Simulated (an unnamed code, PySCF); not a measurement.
Species: magnesium atom, Mg, net charge 0, singlet state.

Property: triplet-singlet gap (E(triplet) - E(singlet); each state is the SCF solution reached for its spin), in eV. Frozen core in correlated methods unless marked; unrestricted references for open shells; no spin-orbit coupling. Non-relativistic. CBS marks a two-point X^-3 extrapolation of the correlation energy; Hartree-Fock from the larger set. The bracket is a focal-point correction in the basis named.

| level | program | triplet-singlet gap (eV) | minus last row |
|---|---|---|---|
| PBE0/def2-TZVPD | unnamed code | 2.54 | -0.07 |
| M06-2X/def2-TZVPD | PySCF | 3.05 | 0.44 |
| RI-MP2/def2-TZVPPD | unnamed code | 2.35 | -0.26 |
| SCS-MP2/def2-QZVPPD | unnamed code | 2.54 | -0.07 |
| CCSD/def2-SVPD | unnamed code | 2.54 | -0.07 |
| RI-MP2/CBS(def2-TZVPPD,def2-QZVPPD)+[CCSD(T)-MP2]/def2-SVPD | unnamed code | 2.67 | 0.06 |
| CCSD(T)/CBS(def2-TZVPPD,def2-QZVPPD) | unnamed code | 2.61 | 0.00 |

The unnamed code is an electronic-structure program.
